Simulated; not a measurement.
System: fluoride with 2 HF, H₂F₃ (charge -1, singlet). It need not be the lowest isomer of its formula. 
Geometry from a B3LYP-D3(BJ)/def2-TZVP optimisation:
```xyz
5

F      0.0970    -0.2137    -0.6592
F      1.9022    -0.5128     0.8275
H      1.1183    -0.3785     0.1986
F     -2.0018     0.7322    -0.1507
H     -1.0951     0.3274    -0.3560
```
Charge -1, spin multiplicity 1.

Total electronic energies in hartree. Correlated levels leave the core frozen unless marked. No spin-orbit coupling. Non-relativistic. CBS marks a two-point X^-3 extrapolation of the correlation energy; Hartree-Fock from the larger set. [CCSD(T)-MP2]/basis is that difference in the basis named.

```
level                                                                 program  energy (Eh)
-------------------------------------------------------------  --------------  -----------
RI-HF/cc-pVTZ                                                         unnamed   -299.66471
PBE0/STO-3G                                                           unnamed   -295.89195
r2SCAN0/def2-TZVPD                                                    unnamed   -300.82414
HSE06-D4/def2-TZVPD                                           unnamed + dftd4   -300.69516
wB97X/def2-TZVPD                                                      unnamed   -300.92878
B2GP-PLYP-D4/def2-TZVPD                                       unnamed + dftd4   -300.79261
SCS-MP2/aug-cc-pVTZ                                                   unnamed   -300.52182
CCSD(T)/cc-pwCVTZ                                                     unnamed   -300.53720
RI-MP2/CBS(aug-cc-pVTZ,aug-cc-pVQZ)+[CCSD(T)-MP2]/aug-cc-pVTZ         unnamed    -300.6993
```

Totals of different functionals don't rank their quality; only differences between species are comparable.
